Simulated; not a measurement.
The numbers below are computed, except where a source is named.
Species: Rn. Configuration: [Hg] 6p5 7d1 (not the ground configuration). Code: a radial shooting solver on a logarithmic mesh with Libxc functionals. Model: scalar-relativistic Kohn-Sham, LDA (Slater exchange, Perdew-Wang correlation), spin-polarised, spherical densities, finite nucleus; open shells are filled with parallel spins first (spin-orbit coupling, left out, can overturn this in heavy ions); Fermi nuclear charge, rms radius 5.6915 fm.

Radial electron density D(r) = 4 pi r^2 rho(r):

```
   r/bohr * D(r) (the largest magnitude, 164, reaches the edge; | marks zero)
 0.001715 |          *
 0.002439 |               *
 0.003496 |                       *
 0.005011 |                               *
 0.007182 |                                      *
  0.01029 |                                        *
  0.01475 |                                     *
  0.02115 |                                   *
  0.03007 |                                           *
   0.0431 |                                                      *
  0.06178 |                                                 *
  0.08855 |                                           *
   0.1269 |                                                    *
   0.1819 |                                      *
   0.2607 |                               *
   0.3708 |                                 *
   0.5314 |               *
   0.7617 |         *
    1.092 |     *
    1.565 |  *
    2.243 |*
    3.215 *
    4.571 *
    6.552 *
    9.391 *
    13.46 *
    19.29 *
    27.65 *
```

D(r) has 5 maxima, at r = 0.00973, 0.0467, 0.129, 0.326, 13.7 bohr, and minima at 0.0192, 0.0824, 0.233, 6.77 bohr, inside which lie 1.86, 10.91, 30.16, 85.06 electrons.

Timing: the calculation behind this took 0.47 s (wall time) on one thread (processor not recorded).
